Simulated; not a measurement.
Ru+, 43 electrons, occupied as [Ar] 3d10 4s2 4p4 4d7 5s2 (not the ground configuration). Method: scalar-relativistic Kohn-Sham, BLYP, spin-polarised, spherical densities, point nucleus; open shells are filled with parallel spins first (spin-orbit coupling, left out, can overturn this in heavy ions); computed with a radial shooting solver on a logarithmic mesh with Libxc functionals.

Local quantities along the radius. ELF = 1/(1 + alpha^2) is the electron localisation function; alpha = (tau - tau_W)/tau_unif compares the Pauli kinetic energy density with that of the uniform gas (summed over spins). tau is taken from the large components.

```
   r/bohr * ELF (the largest magnitude, 1, reaches the edge; | marks zero)
 0.001322 |                                                      *
 0.001777 |                                                      *
  0.00239 |                                                      *
 0.003187 |                                                      *
 0.004285 |                                                      *
 0.005715 |                                                      *
 0.007684 |                                                      *
  0.01033 |                                                      *
  0.01378 |                                                      *
  0.01853 |                                                     *
  0.02491 |                                                 *
  0.03322 |                                   *
  0.04466 |                  *
  0.06005 |                   *
  0.08009 |                                  *
   0.1077 |                                         *
   0.1436 |                                *
   0.1931 |               *
   0.2596 |                           *
   0.3463 |                                         *
   0.4655 |                                    *
   0.6259 |           *
   0.8348 |                       *
    1.122 |                                     *
    1.509 |                          *
    2.013 |                *
    2.706 |                   *
    3.609 |                            *
    4.852 |                              *
    6.524 |                  *
    8.701 |  *
```

On this mesh the ELF has minima near r = 0.052, 0.19, 0.63, 2.3 bohr, which separate the shells, and maxima near 0.11 (0.77), 0.40 (0.76), 1.1 (0.70), 4.2 (0.57).

Cost: the run behind this took 0.21 s (wall time) on one thread (processor not recorded).
